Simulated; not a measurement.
Values are calculated unless marked as measured or tabulated.
All-electron atom: Se16+ in [Ar]. Level of theory: Dirac Kohn-Sham, PBE, spin-unpolarised, spherical densities, finite nucleus; Fermi nuclear charge, rms radius 4.14 fm (a radial shooting solver on a logarithmic mesh with Libxc functionals).

Radial electron density D(r) = 4 pi r^2 rho(r):

r (bohr)  D(r) (e/bohr)
0.00323           3.350
0.003585          4.000
0.004009          4.828
0.004485          5.807
0.005016          6.958
0.00561           8.302
0.006275          9.858
0.007019          11.64
0.007851          13.67
0.008781          15.95
0.009822          18.46
0.01099           21.20
0.01229           24.12
0.01374           27.16
0.01537           30.25
0.0172            33.27
0.01923           36.08
0.02134           38.39
0.02387           40.41
0.0267            41.80
0.02986           42.46
0.0334            42.35
0.03736           41.51
0.04179           40.11
0.04674           38.41
0.05228           36.77
0.05848           35.62
0.06541           35.35
0.07316           36.23
0.08183           38.31
0.09153           41.35
0.1024            44.79
0.1145            47.79
0.1271            49.38
0.1421            49.07
0.159             46.25
0.1778            41.06
0.1989            34.30
0.2224            27.26
0.2488            21.35
0.2783            17.66
0.3113            16.57
0.3482            17.54
0.3894            19.33
0.4356            20.48
0.4872            19.94
0.5449            17.46
0.6095            13.58
0.6817            9.308
0.7564            5.808
0.8461            3.042
0.9464            1.364
1.059            0.5150
1.184            0.1607
1.324           0.04060
1.481          0.008115
1.657          0.001252

D(r) has 3 maxima, at r = 0.0311, 0.132, 0.446 bohr, and minima at 0.0639, 0.309 bohr, inside which lie 2.08, 10.38 electrons.

Time and hardware: the calculation behind this took 0.06 s of wall time on one thread of Arm Neoverse V2. The host was shared, so the time is rough.
